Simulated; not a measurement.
Ideal-gas functions of `BCBCl` at 400 K and 1 bar, from a frequency run at PBE0-D4/def2-TZVP.

Molar mass 74.13 g/mol, point group C1 (symmetry number 1), electronic degeneracy 1, moments of inertia 26.499, 187.581, 190.377 u Å². Harmonic wavenumbers (cm⁻¹, unscaled): 65, 156, 251, 330, 684, 692, 777, 870, 905, 1012, 1027, 1082, 1093, 1223, 1245, 1406, 2580, 2651, 2664, 2999, 3145.

Use S(trans) = R[1.5 ln M + 2.5 ln T − 1.1517]; rotational temperatures θ = 24.2544 K / I; S(rot) = R[ln(√π/σ · √(T³/θAθBθC)) + 1.5]; for each mode x = 1.438777 ν̃/T, S = R[x/(eˣ − 1) − ln(1 − e⁻ˣ)] and H = RT x/(eˣ − 1); 1 cm⁻¹ = 0.0119627 kJ/mol; R = 8.31446 J/(mol·K).

**Question.** By hand: the entropy, in J/(mol·K).

**Answer.** Translation 168.7. Rotation: θ = 0.9153, 0.1293, 0.1274 K, giving 109.4. Vibration, mode by mode: 20.42, 13.23, 9.44, 7.36, 2.65, 2.59, 2.04, 1.56, 1.41, 1.04, 0.99, 0.85, 0.82, 0.56, 0.52, 0.32, 0.01, 0.01, 0.01, 0.00, 0.00, in all 65.8. Electronic 0.0. Sum 343.9 J/(mol·K).

**Question.** By hand: H − E and G − E in kJ/mol, counted from the electronic energy.

**Answer.** Zero-point energy ½ × 26857 × 0.0119627 = 160.6; thermal vibration 13.9; translation, rotation and pV give 4 RT = 13.3. H − E = 187.8 kJ/mol, and G − E = 187.8 − 400 × 343.9/1000 = 50.2 kJ/mol.

Vibration gives 19 % of the entropy, 20.4 J/(mol·K) of it from the mode under 150 cm⁻¹: soft modes count most, and the harmonic formula is weakest for them. The sum counts one conformer and one mirror image; others add a mixing term.

Wall times of runs on this molecule (9 atoms): PBE0-D4/def2-TZVP relaxation, 43 s; PBE0-D4/def2-TZVP vibrational analysis, 2 min. They ran on 2 threads of Arm Neoverse V1. The hosts were shared, and the program was a development build.
